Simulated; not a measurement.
PBE against PBE0 for bis(trimethylsilyl) telluride. Each level is taken at its own relaxed geometries (where no basis is named, def2-SVP with def2 ECPs; DFT functionals carry a dispersion term only where D3 is named).

The structure compared is the lowest at PBE0 among those that both levels reach and that pass the checks made (modes over 15 cm⁻¹, clear bonding, no singlet with degenerate open orbitals and, where defined, T1 under 0.022 for singlets or 0.03 for open shells and <S²> within 0.1 of the pure value). Its geometry at PBE0:

```xyz
27

C     -1.8287     1.2908     0.7239
Si    -1.9156    -0.3674    -0.1654
C     -3.4863    -0.4562    -1.1994
C     -1.9036    -1.7738     1.0860
Te    -0.0324    -0.6372    -1.8303
Si     1.9053     0.1642    -0.4182
C      3.4414    -0.4246    -1.3335
C      1.8654    -0.5833     1.3102
C      1.9168     2.0437    -0.3098
H     -2.7149     1.4117     1.3695
H     -0.9363     1.3682     1.3635
H     -1.8095     2.1239     0.0051
H     -3.5494    -1.4081    -1.7490
H     -3.5290     0.3646    -1.9314
H     -4.3717    -0.3822    -0.5461
H     -0.9828    -1.7756     1.6881
H     -2.7625    -1.6799     1.7720
H     -1.9741    -2.7465     0.5758
H      3.4763    -0.0198    -2.3568
H      3.4703    -1.5228    -1.3992
H      4.3478    -0.0867    -0.8038
H      1.8326    -1.6824     1.2647
H      2.7730    -0.2872     1.8629
H      0.9947    -0.2372     1.8878
H      1.9596     2.4890    -1.3154
H      2.7981     2.3867     0.2583
H      1.0156     2.4283     0.1905
```
Charge 0, spin multiplicity 1.

```csv
quantity,PBE,r2SCAN,PBE0,PBE − PBE0
mean C–H bond of the singlet (Å),1.109,1.102,1.101,+0.008
mean C–Si bond of the singlet (Å),1.896,1.883,1.883,+0.013
mean Si–Te bond of the singlet (Å),2.549,2.532,2.528,+0.021
highest mode of the singlet (cm⁻¹),3085,3150,3173,-88
harmonic zero-point energy of the singlet (kcal/mol),136.04,139.48,140.32,-4.28
```

Singlets are unrestricted at PBE, r2SCAN, PBE0. Only some starts were tried; other isomers or loose complexes may lie lower. Multiplicity 3 is left out (a mode under 15 cm⁻¹ at PBE0). Multiplicity 5 is left out (unconverged or unlike at the two levels, or too high above the lowest end found). Modes are matched by rank, not by symmetry. 

PBE0 is itself an approximate functional, so these are differences between two approximations. Differences are taken before rounding.
Spin–orbit coupling is left out, which matters for heavy atoms.
Bonds are judged by distance (1.2 times the sum of covalent radii, 1.32 for bridging hydrogen, 1.5 where pieces are held stiffly; atoms across a flat four-ring of two O, N, S or halogen bridges, and doubly bridged s-block atoms, are not joined).
